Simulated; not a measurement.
All-electron atom: neutral californium in [Rn] 5f10 7s2.

All-electron calculation, Dirac Kohn-Sham, LDA (Slater exchange, Perdew-Wang correlation), spin-unpolarised, spherical densities, point nucleus; open shells are shared between the two j in proportion to 2j + 1; speed of light set to 171.295 atomic units (1.25 times the physical value, a model run). Program: a radial shooting solver on a logarithmic mesh with Libxc functionals.

Energy parts (Ry):
part                        energy
total                  -63322.6096
kinetic                 72196.2208
electron-nucleus      -158466.2174
Hartree                 23948.1835
exchange-correlation    -1000.7964

Orbitals (lengths in bohr, moments of r in powers of bohr; <r^-3> diverges for s and p1/2):
1s1/2: occ. 2; eigenvalue (Ry) -9270.559; <1/r> 118.6; <r> 0.01360; small-component weight 8.87e-02
2s1/2: occ. 2; eigenvalue (Ry) -1712.628; <1/r> 29.43; <r> 0.05632; small-component weight 2.07e-02
2p1/2: occ. 2; eigenvalue (Ry) -1657.484; <1/r> 29.40; <r> 0.04620; small-component weight 2.08e-02
2p3/2: occ. 4; eigenvalue (Ry) -1446.612; <1/r> 24.04; <r^-3> 40390; <r> 0.05286; small-component weight 1.86e-02
3s1/2: occ. 2; eigenvalue (Ry) -440.9437; <1/r> 11.06; <r> 0.1438; small-component weight 7.22e-03
3p1/2: occ. 2; eigenvalue (Ry) -414.8648; <1/r> 10.99; <r> 0.1353; small-component weight 7.20e-03
3p3/2: occ. 4; eigenvalue (Ry) -365.8529; <1/r> 9.558; <r^-3> 9908; <r> 0.1470; small-component weight 6.54e-03
3d3/2: occ. 4; eigenvalue (Ry) -322.0149; <1/r> 9.487; <r^-3> 1793; <r> 0.1265; small-component weight 6.49e-03
3d5/2: occ. 6; eigenvalue (Ry) -310.8424; <1/r> 9.152; <r^-3> 1485; <r> 0.1302; small-component weight 6.31e-03
4s1/2: occ. 2; eigenvalue (Ry) -115.5347; <1/r> 4.888; <r> 0.3078; small-component weight 2.67e-03
4p1/2: occ. 2; eigenvalue (Ry) -103.4184; <1/r> 4.794; <r> 0.3054; small-component weight 2.61e-03
4p3/2: occ. 4; eigenvalue (Ry) -90.28747; <1/r> 4.291; <r^-3> 2682; <r> 0.3280; small-component weight 2.36e-03
4d3/2: occ. 4; eigenvalue (Ry) -69.79782; <1/r> 4.132; <r^-3> 457.6; <r> 0.3220; small-component weight 2.23e-03
4d5/2: occ. 6; eigenvalue (Ry) -67.04278; <1/r> 4.014; <r^-3> 372.0; <r> 0.3290; small-component weight 2.16e-03
4f5/2: occ. 6; eigenvalue (Ry) -39.43228; <1/r> 3.783; <r^-3> 96.93; <r> 0.3121; small-component weight 1.95e-03
4f7/2: occ. 8; eigenvalue (Ry) -38.64522; <1/r> 3.737; <r^-3> 92.39; <r> 0.3155; small-component weight 1.92e-03
5s1/2: occ. 2; eigenvalue (Ry) -25.78572; <1/r> 2.263; <r> 0.6260; small-component weight 9.12e-04
5p1/2: occ. 2; eigenvalue (Ry) -20.86767; <1/r> 2.161; <r> 0.6473; small-component weight 8.49e-04
5p3/2: occ. 4; eigenvalue (Ry) -17.51950; <1/r> 1.962; <r^-3> 681.3; <r> 0.6958; small-component weight 7.53e-04
5d3/2: occ. 4; eigenvalue (Ry) -9.74710; <1/r> 1.750; <r^-3> 98.68; <r> 0.7638; small-component weight 6.19e-04
5d5/2: occ. 6; eigenvalue (Ry) -9.16206; <1/r> 1.702; <r^-3> 79.23; <r> 0.7815; small-component weight 5.95e-04
6s1/2: occ. 2; eigenvalue (Ry) -3.48783; <1/r> 0.9381; <r> 1.406; small-component weight 2.07e-04
6p1/2: occ. 2; eigenvalue (Ry) -2.09736; <1/r> 0.8239; <r> 1.585; small-component weight 1.61e-04
6p3/2: occ. 4; eigenvalue (Ry) -1.60507; <1/r> 0.7332; <r^-3> 95.61; <r> 1.756; small-component weight 1.30e-04
5f5/2: occ. 4.28571; eigenvalue (Ry) -0.55986; <1/r> 1.181; <r^-3> 10.65; <r> 1.139; small-component weight 3.09e-04
5f7/2: occ. 5.71429; eigenvalue (Ry) -0.47752; <1/r> 1.157; <r^-3> 9.896; <r> 1.167; small-component weight 2.98e-04
7s1/2: occ. 2; eigenvalue (Ry) -0.27847; <1/r> 0.2959; <r> 4.202; small-component weight 2.00e-05

The highest occupied level is 7s1/2 at -3.789 eV. The density falls to 0.001 e/bohr^3 at r = 5.21 bohr.

Run on one thread of a shared host, so times are rough (Arm Neoverse V2): 0.21 s of CPU time, 0.21 s wall, 16 iterations on 2728 mesh points.
